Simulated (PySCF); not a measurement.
The same groups moved round the core (thieno[3,2-b]thiophene methoxy+silyl). Isolated molecules, 0 K electronic values unless said otherwise. One relaxed conformer stands for each flexible species; it need not be the lowest. Strings in code marks are SMILES.

Level of theory: B3LYP-D3(BJ)/def2-TZVP // PBE0-D3(BJ)/def2-SVP run with PySCF. All candidates: neutral, multiplicity 1. B3LYP has the VWN-RPA correlation part, as in Gaussian. Excitations are Tamm–Dancoff values on a coarser integration grid. The basis has no diffuse functions, so Rydberg states are missing or too high.

```yaml
HOMO–LUMO gap: 4.80 eV
T1 excitation (TDA): 3.23 eV
brightest of the four lowest singlets (TDA): 4.51 eV
```

Problem. Name which member has these values.
A. `COc1cc2sc([SiH3])cc2s1` (C–O–C–S torsion 0°)
B. `COc1sc2ccsc2c1[SiH3]` (C–O–C–S torsion 1°)
C. `COc1csc2c([SiH3])csc12` (C–O–C–C torsion 0°)
D. `COc1csc2cc([SiH3])sc12` (C–O–C–C torsion 0°)

Solution. C, `COc1csc2c([SiH3])csc12` (C–O–C–C torsion 0°). The others give `COc1cc2sc([SiH3])cc2s1` (C–O–C–S torsion 0°): 4.63 eV, 3.00 eV, 4.53 eV; `COc1sc2ccsc2c1[SiH3]` (C–O–C–S torsion 1°): 4.84 eV, 3.12 eV, 4.75 eV; `COc1csc2cc([SiH3])sc12` (C–O–C–C torsion 0°): 4.62 eV, 3.09 eV, 4.96 eV
